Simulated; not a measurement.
The mean radii <r> (bohr) of the occupied orbitals of an atom or ion are listed with their occupations. All-electron calculation, scalar-relativistic Kohn-Sham, r2SCAN, spin-polarised, spherical densities, finite nucleus; meta-GGA in the generalised Kohn-Sham scheme; Fermi nuclear charge, rms radius of each element as measured or else 0.836 A^(1/3) + 0.57 fm. Program: a radial shooting solver on a logarithmic mesh with Libxc functionals.

orbital  occ.      <r>
1s up       1  0.01410
1s down     1  0.01410
2s up       1  0.05922
2s down     1  0.05922
2p up       3  0.05487
2p down     3  0.05487
3s up       1   0.1526
3s down     1   0.1526
3p up       3   0.1564
3p down     3   0.1564
3d up       5   0.1423
3d down     5   0.1423
4s up       1   0.3317
4s down     1   0.3317
4p up       3   0.3561
4p down     3   0.3561
4d up       5   0.3705
4d down     5   0.3705
4f up       7   0.3704
4f down     7   0.3703
5s up       1   0.6997
5s down     1   0.6995
5p up       3   0.7865
5p down     3   0.7859
5d up       5   0.9323
5d down     5   0.9296
6s up       1    1.547
6s down     1    1.541
6p up       3    1.854
6p down     2    1.848
5f up       1    1.545
6d up       1    2.561

Name the element and its charge. Open shells, if any, are filled with parallel spins first.

Answer. Z = 90, thorium, charge +3: Th3+ in [Hg] 5f1 6p5 6d1. The 1s radius gives Z: for a bare nucleus <r> = (2 gamma + 1)/(2Z) with gamma = sqrt(1 - (Z/c)^2), 0.01393 bohr for Z = 90, and screening makes it slightly larger (0.01410 here). The occupations add up to 87, and the charge is Z minus that.

The calculation behind this took 0.37 s of wall time on one thread (processor not recorded).
